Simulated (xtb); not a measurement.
C2H7ClGe, SMILES [CH2](C)[GeH2][Cl]. All values are semi-empirical tight-binding results from xtb (GFN2-xTB unless named), good for trends rather than for accurate numbers. Geometry optimised at GFN2-xTB. The values are those of a single conformer.

For metal compounds this method's bond lengths and energies can be far off.

| Quantity | Result |
|---|---|
| orbital gap | 7.44 eV |
| zero-point energy | 49.9 kcal/mol |
| G − E(el) at 298.15 K (modified RRHO) | 30.0 kcal/mol |
